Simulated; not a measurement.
Values are calculated unless marked as measured or tabulated.
Kinetic energies: the exact non-interacting value of the Kohn-Sham orbitals and orbital-free approximations, in hartree. Species: Mn [Ar] 3d5 4s2; B2+ [He] 2s1; Ar3+ [Ne] 3s2 3p3. Code: a radial shooting solver on a logarithmic mesh with Libxc functionals. Model: non-relativistic Kohn-Sham, exchange-only LDA, spin-polarised, spherical densities, point nucleus. Every spin shell is full or empty, so the densities are truly spherical. Functionals are evaluated on that one density, not self-consistently.

| functional | Mn | B2+ | Ar3+ |
|---|---|---|---|
| exact | 1146.58 | 22.9460 | 521.599 |
| Thomas-Fermi | 1070.5 | 20.653 | 484.49 |
| TF + vW | 1674.1 | 42.455 | 791.91 |
| TF + vW/9 | 1137.5 | 23.075 | 518.65 |
| TF + vW/5 | 1191.2 | 25.013 | 545.98 |
| LC94 | 1146.2 | 23.031 | 522.34 |
| Thakkar | 1141.9 | 23.082 | 521.03 |
| PG1 | 1378.3 | 34.145 | 645.70 |
| DePristo-Kress | 1145.3 | 22.919 | 521.89 |

Time and hardware: 3 timed runs behind this took 0.08 to 0.17 s of wall time each, on one thread (processor not recorded).
